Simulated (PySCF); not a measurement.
Choosing a molecule for a target property.

Each SMILES stands for a single optimised conformer of the isolated species, non-relativistic unless stated. Electronic properties by PySCF.

Dipoles, sizes and rotational constants follow the conformer. The torsions of the flexible species, by atom-mapped SMILES:
- `[H]/[C:1]=[CH:2]\[CH2:3][Si@H:4]([SiH3:5])[PH2:6]`: C1–C2–C3–Si4 -108°, C2–C3–Si4–Si5 70°, H–P6–Si4–C3 87°, H–P6–Si4–C3 180°
- `[SiH3:1][CH:2][c:3]1[cH:4][n:5][cH:6][n:7][cH:8]1`: Si1–C2–C3–C4 -9°
- `[SH:1][C:2]1=[CH:3][CH:4][CH2:5][O:6]1`: H–S1–C2–C3 180°
- `[CH2:1]=[CH:2][CH2:3][Si@@H:4]([SiH3:5])[PH:6]`: C1–C2–C3–Si4 -107°, C2–C3–Si4–Si5 170°, H–P6–Si4–C3 163°

(1) Wanted: smallest rotational constant above 1.6 GHz (GFN2-xTB) and isotropic g value below 2.0033 (unrestricted B3LYP/pcH-1, mean-field spin–orbit), at GFN2-xTB geometries. Which candidate meets both?
A. `SC1=C[CH]CO1` [radical]
B. `c1c([CH][SiH3])cncn1` [radical]
C. `[CH2][C@@H]1C(=C)[C@@]1(F)Cl` [radical]
D. `C=CC[Si@@H]([SiH3])[PH]` [radical]
E. `[N]=CC#N` [radical]
F. `[H]/[C]=C\C[Si@H]([SiH3])P` [radical]

Answers

(1) E. Computed values:
| species | smallest rotational constant | isotropic g value |
| --- | --- | --- |
| C=CC[Si@@H]([SiH3])[PH] [radical] | 0.771 GHz | 2.01146 |
| c1c([CH][SiH3])cncn1 [radical] | 0.839 GHz | 2.00235 |
| [H]/[C]=C\C[Si@H]([SiH3])P [radical] | 0.958 GHz | 2.00223 |
| [CH2][C@@H]1C(=C)[C@@]1(F)Cl [radical] | 1.490 GHz | 2.00309 |
| SC1=C[CH]CO1 [radical] | 1.686 GHz | 2.00357 |
| [N]=CC#N [radical] | 4.970 GHz | 2.00289 |

Timing: 6 timed runs behind this (inputs of 5 to 16 atoms) needed 9.9 to 86 s of wall time each (median 71 s), on one thread of various AMD EPYC and Arm Neoverse processors. The hosts were shared with other jobs, which can slow a run.
